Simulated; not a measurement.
Reactions of `FCCC[SiH3]`.

Isolated molecules relaxed with PBE0-D4/def2-TZVP; ΔE leaves out vibrations. CCSD(T)/CBS adds triple-zeta CCSD(T) − MP2 to the extrapolated MP2 energy (def2 sets, frozen cores). This one scheme is used for every species. Double bonds are as drawn, so ΔE can hold a change between cis and trans. Functionals use def2-TZVPP. B3LYP here is the variant with VWN-RPA as its local correlation; programs differ in this. For Se outer-core shells are correlated without core-valence functions, which leaves a few kJ/mol of doubt a bond. Scalar relativity is left out up to krypton. One conformer a species, not always the lowest.

```tsv
reaction	B3LYP-D4 (kJ/mol)	CCSD(T)/CBS(def2) (kJ/mol)
`FCCC[SiH3]` + H₂O → `OCCC[SiH3]` + H–F	12	7
`FCCC[SiH3]` + `[CH2]1[AlH][SiH2]1` → `[SiH3][Al]1[CH2][SiH2]1` + `CCCF`	-28	-26
`FCCC[SiH3]` + `CC(O)F` → `CC(F)OCCF` + `C[SiH3]`	25	32
`FCCC[SiH3]` + `O[SiH2]S` → `O[SiH2]S[SiH3]` + `CCCF`	-71	-71
`FCCC[SiH3]` + `NCF` → `FCNC[SiH3]` + `CCF`	30	36
`FCCC[SiH3]` + `CC[SiH2][SeH]` → `[SiH3]C[SiH2][SeH]` + `CCCCF`	-20	-22
`FCCC[SiH3]` + `OBC(F)[SiH3]` → `FC([SiH3])B[SiH3]` + `OCCCF`	226	228
`FCCC[SiH3]` + `CO[SiH](Cl)Cl` → `[SiH3]O[SiH](Cl)Cl` + `CCCCF`	-159	-165
`FCCC[SiH3]` + `O[SiH](O)[SiH3]` → `O[SiH]([SiH3])O[SiH3]` + `CCCF`	-115	-110
`FCCC[SiH3]` + `O[SiH2]/C=C/Cl` → `O[SiH2]/C=C/[SiH3]` + `FCCCCl`	1	-1
```

Largest T1 diagnostic: 0.014, for `FC([SiH3])B[SiH3]`.

Wall-clock times of runs on species here: CCSD(T)/def2-TZVPP single point (28 runs), 0.25 s to 15 min each. They ran on 2 to 4 threads of various AMD EPYC, Arm Neoverse and Intel Xeon processors (where recorded), plus one NVIDIA H100 GPU for 3 of the runs. Some shared hosts and GPUs; development build.
